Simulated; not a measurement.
Values are calculated unless marked as measured or tabulated.
Polarisability of neutral helium, [He], at imaginary frequency. Code: a radial shooting solver on a logarithmic mesh with Libxc functionals. Model: non-relativistic Kohn-Sham, exchange-only LDA, spin-polarised, spherical densities, point nucleus. Response by self-consistent Sternheimer equations with the Hartree and adiabatic exchange-only LDA kernel.

w (hartree),alpha1(iw) (bohr^3),alpha2(iw) (bohr^5)
0.00266,1.765,4.088
0.0143,1.765,4.087
0.0360,1.761,4.081
0.0697,1.751,4.063
0.118,1.726,4.017
0.186,1.673,3.918
0.280,1.572,3.725
0.413,1.401,3.388
0.605,1.153,2.869
0.892,0.8504,2.185
1.35,0.5449,1.442
2.12,0.2929,0.7901
3.59,0.1250,0.3392
6.94,0.03805,0.1026
17.5,0.006366,0.01701

Static values: alpha1 = 1.765 bohr^3 (0.2616 angstrom^3; uncoupled 1.946), alpha2 = 4.088 bohr^5, alpha3 = 23.07 bohr^7. C6 = 2.027, C8 = 24.80, triple-dipole C9 = 2.601 atomic units. One-pole (London) frequency 4 C6 / (3 alpha1^2) = 0.867 hartree, against 0.517 for minus the highest occupied eigenvalue. The dipole shielding factor is 1.000, as the force sum rule N/Z = 1.000 demands. Recommended static value: 1.38375 bohr^3 (Schwerdtfeger and Nagle, 2023 table).

Timing: the run behind this took 0.1 s (wall time) on one thread (processor not recorded).
